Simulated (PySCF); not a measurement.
Polarisability and C₆ of Po (polonium, neutral)

[Xe] 4f14 5d10 6s2 6p3 7s1, high-spin 5S determinant (an excited configuration). Computed with PySCF 2.14 in aug-cc-pVTZ-PP with ECP60MDF, with a scalar-relativistic core potential. Coupled (time-dependent) response in atomic units; α is the mean over directions.

| method | mean α (bohr³) | C₆ (like pair) | S(−4) |
| --- | --- | --- | --- |
| UHF | 413.1 | 7271 | 150300 |
| PBE | 357.9 | 6063 | 108700 |
| PBE0 | 392.4 | 6865 | 132000 |
| PW91 | 351.5 | 5922 | 104300 |
| BP86 | 318.0 | 5253 | 81540 |

S(−4) is the Cauchy moment in α(ω) = α(0) + S(−4) ω² + …

α(iu) at UHF:

| u (hartree) | α(iu) (bohr³) |
| --- | --- |
| 0 | 413.1 |
| 0.0500 | 221.6 |
| 0.100 | 102.5 |
| 0.200 | 43.40 |
| 0.300 | 27.58 |
| 0.500 | 15.57 |
| 0.750 | 9.419 |
| 1.00 | 6.410 |
| 1.50 | 3.627 |
| 2.00 | 2.381 |
| 3.00 | 1.272 |
| 5.00 | 0.5367 |

A single London oscillator, α(iu) = α/(1 + u²/ω²), gives C₆ = (3/4) ω α². Matching the computed C₆ needs ω = 4 × 7271 / (3 × 413.1²) = 0.0568 hartree.

Energies and moments cover only the electrons outside the core potential. Spin-orbit coupling, which splits the p, d and f shells strongly at this Z, is absent. Spin-orbit coupling is strong in this species (close to jj coupling), so the high-spin LS determinant is a model state, not a physical level. The outer electron is Rydberg-like, and this basis confines it to a smaller radius and binds it less than a complete one would.
